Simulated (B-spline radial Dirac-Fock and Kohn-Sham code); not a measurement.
Compton profile of Th⁷⁷⁺

System: Th⁷⁷⁺, configuration [Ne] 3s2 3p1.

Level of theory: the impulse approximation on relativistic Hartree-Fock (Dirac-Fock) wave functions, averaged over the configuration; a radial finite-basis atomic code. pz is in atomic units of momentum; subshell profiles are per electron, for a selection of subshells; open shells are spread over both j values by their weights.

```tsv
pz	J total	J 1s1/2	J 3s1/2	J 3p3/2
0	0.2977	0.00768	0.0538	0.0344
0.6	0.2971	0.00768	0.0535	0.0344
0.8	0.2966	0.00768	0.0533	0.0344
1	0.2960	0.00768	0.0530	0.0344
1.2	0.2952	0.00768	0.0527	0.0344
1.4	0.2943	0.00768	0.0523	0.0343
1.6	0.2933	0.00768	0.0518	0.0343
1.8	0.2922	0.00767	0.0513	0.0343
2	0.2909	0.00767	0.0507	0.0343
2.5	0.2872	0.00767	0.0491	0.0343
3	0.2828	0.00766	0.0471	0.0342
4	0.2722	0.00765	0.0426	0.0338
5	0.2597	0.00763	0.0374	0.0332
7	0.2319	0.00757	0.0266	0.0307
10	0.1917	0.00746	0.0137	0.0239
15	0.1447	0.00721	0.00545	0.0108
20	0.1154	0.00686	0.00495	0.00373
30	0.06994	0.00601	0.00265	0.00191
40	0.04007	0.00506	0.000656	0.00150
60	0.01559	0.00330	0.000168	0.000410
100	0.004092	0.00126	9.55e-05	2.87e-05
```

J(0) = 0.2977. The 3s1/2 subshell gives the largest part, 36 %.

Mean momentum ⟨p⟩ by subshell (a.u.): 1s1/2 107, 2s1/2 38.6, 2p1/2 49.9, 2p3/2 40.9, 3s1/2 21.1, 3p1/2 24.9, 3p3/2 22.3.

Values without a named source are computed, but for edge energies of neutral atoms, which are taken from tables.
